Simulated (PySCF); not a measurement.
A PySCF script (with the pyscf-properties extension) for the NMR shieldings of SMILES CCCCC[SeH], C5H12Se, on a GFN2-xTB geometry:

```python
import basis_set_exchange as bse
import numpy as np
from pyscf import gto, dft
from pyscf.prop import nmr

atoms = """
C    -2.717777    0.509830    0.527190
C    -1.321120    0.890791    0.052161
C    -0.366004   -0.299698    0.100113
C     1.041598    0.079006   -0.355589
C     1.972235   -1.117799   -0.294105
Se    3.806516   -0.690609   -0.884395
H    -2.685840    0.147571    1.552616
H    -3.132704   -0.276277   -0.099991
H    -3.383388    1.368697    0.486446
H    -0.929367    1.693236    0.681379
H    -1.374921    1.268830   -0.971143
H    -0.323292   -0.686196    1.121652
H    -0.751941   -1.097301   -0.539219
H     1.006332    0.463586   -1.377471
H     1.427478    0.876673    0.285147
H     1.642878   -1.911575   -0.967227
H     2.041690   -1.522527    0.716973
H     4.038867    0.310080    0.133811
"""
names = dict.fromkeys(["C", "Se", "H"], "pcSseg-1")
basis = {el: gto.basis.parse(bse.get_basis(n, elements=[el], fmt="nwchem")) for el, n in names.items()}
mol = gto.M(atom=atoms, basis=basis, charge=0, verbose=0)
mf = dft.RKS(mol, xc="PBE0")
mf.grids.level = 2
mf.grids.alignment = dft.numint.BLKSIZE   # the property module wants whole blocks of grid points
mf.conv_tol = 1e-9
mf.kernel()

calc = nmr.RKS(mf)   # GIAO
C = mf.mo_coeff
Co = C[:, mf.mo_occ > 0]
resp = mf.gen_response(singlet=True, hermi=2)
def vind(x):   # induced exchange potential for any number of trial vectors
    d = np.einsum("pi,xij,qj->xpq", C, 2 * x.reshape(-1, C.shape[1], Co.shape[1]), Co, optimize=True)
    return np.einsum("xpq,pi,qj->xij", resp(d - d.transpose(0, 2, 1)), C, Co, optimize=True).ravel()
mo1, _ = nmr.rhf.solve_mo1(calc, with_cphf=vind)
sigma = calc.kernel(mo1)
for i, s in enumerate(sigma):   # ppm
    w = np.linalg.eigvalsh((s + s.T) / 2)
    print("%2d %-2s iso %8.1f  s11 %8.1f  s22 %8.1f  s33 %8.1f" % (i, mol.atom_pure_symbol(i), w.mean(), *w))
```

Task: What does it print?

Result: 
```
 0 C  iso    169.6  s11    158.0  s22    163.0  s33    187.8
 1 C  iso    158.5  s11    146.3  s22    156.6  s33    172.6
 2 C  iso    147.8  s11    126.3  s22    143.7  s33    173.5
 3 C  iso    143.4  s11    117.0  s22    136.5  s33    176.6
 4 C  iso    156.2  s11    133.6  s22    157.5  s33    177.4
 5 Se iso   1788.0  s11   1398.2  s22   1638.9  s33   2327.0
 6 H  iso     30.8  s11     26.6  s22     29.2  s33     36.6
 7 H  iso     30.8  s11     26.5  s22     29.1  s33     36.7
 8 H  iso     30.4  s11     25.7  s22     27.6  s33     38.0
 9 H  iso     30.4  s11     25.3  s22     30.9  s33     35.0
10 H  iso     30.3  s11     25.3  s22     30.8  s33     35.0
11 H  iso     30.6  s11     25.9  s22     32.0  s33     33.8
12 H  iso     30.6  s11     25.9  s22     31.9  s33     33.9
13 H  iso     29.8  s11     24.8  s22     32.1  s33     32.5
14 H  iso     30.3  s11     24.8  s22     32.7  s33     33.6
15 H  iso     29.8  s11     23.4  s22     30.0  s33     36.0
16 H  iso     28.8  s11     21.4  s22     29.9  s33     35.2
17 H  iso     30.1  s11     21.0  s22     27.3  s33     41.9
```

These numbers come from an equivalent density-fitted implementation of the same equations, which agrees with the script to about 0.01 ppm for H and up to a few tenths of a ppm for heavy atoms, so last digits may differ.

Relativistic effects, spin–orbit coupling among them, are left out; they matter for Se and for the light atoms bonded to it.

Size and cost of the density-fitted run: 186 basis functions, 35 s wall time on 1 thread of an Arm Neoverse V1, shared host; peak memory 0.84 GiB.
